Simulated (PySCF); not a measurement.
These 3 structures share the formula C3H12AlAs. Level of theory: PySCF, PBE0-D3(BJ)/def2-SVP geometry optimisation, gas phase. One conformer each; no zero-point energy, no entropy. No frequencies were run at this level. Point groups hold within 0.08 Å.

Question: Order them by energy at this level, lowest first, and give relative energies in kcal/mol.
A. `[CH3:1][CH2:2][CH2:3][AsH2+:4][AlH3-:5]` with C1–C2–C3–As4 -64°, C2–C3–As4–Al5 69°
B. `[CH3:1][CH2:2][Al@@H-:3]([CH3:4])[AsH3+:5]` with C1–C2–Al3–C4 -163°
C. `[CH3:1][CH2:2][CH2:3][AlH2-:4][AsH3+:5]` with C1–C2–C3–Al4 -61°, C2–C3–Al4–As5 83°

Answer: B (0.0), C (7.0), A (7.3).

Neighbours under 2.5 kcal/mol apart (CC[CH2][AlH2-][AsH3+] and CCC[AsH2+][AlH3-]) can change places with a better method, another conformer or zero-point energy.

| SMILES | E (Eh) | E rel (kcal/mol) | dipole (D) | point group | A, B, C (MHz) |
| --- | --- | --- | --- | --- | --- |
| C[CH2][Al@@H-]([CH3])[AsH3+] | -2598.86545 | 0.0 | 3.37 | C1 | 2267, 1456, 965.8 |
| CC[CH2][AlH2-][AsH3+] | -2598.85433 | 7.0 | 3.59 | C1 | 3226, 1154, 926.0 |
| CCC[AsH2+][AlH3-] | -2598.85386 | 7.3 | 5.03 | C1 | 2841, 1550, 1082 |

Question: How do the relative energies change in single points at PBE0/pcSseg-1 (no added dispersion term) on the same geometries?

Answer: 
| SMILES | PBE0-D3(BJ)/def2-SVP (kcal/mol) | PBE0/pcSseg-1 (kcal/mol) | shift |
| --- | --- | --- | --- |
| C[CH2][Al@@H-]([CH3])[AsH3+] | 0.0 | 0.0 | 0.0 |
| CC[CH2][AlH2-][AsH3+] | 7.0 | 8.1 | +1.1 |
| CCC[AsH2+][AlH3-] | 7.3 | 8.7 | +1.4 |

Each column counts from its own lowest isomer. The order is unchanged; the largest shift is 1.4 kcal/mol.

Wall time of the runs with 17 atoms in the input: PBE0/pcSseg-1 NMR shielding (3 runs), 24 to 60 s each; PBE0-D3(BJ)/def2-SVP geometry optimisation (3 runs), 2.9 to 5.3 min each. They ran on one thread of Arm Neoverse N1 or Arm Neoverse V2 (where recorded). Each time covers all that its run computed. Some hosts were shared, so the times are rough.
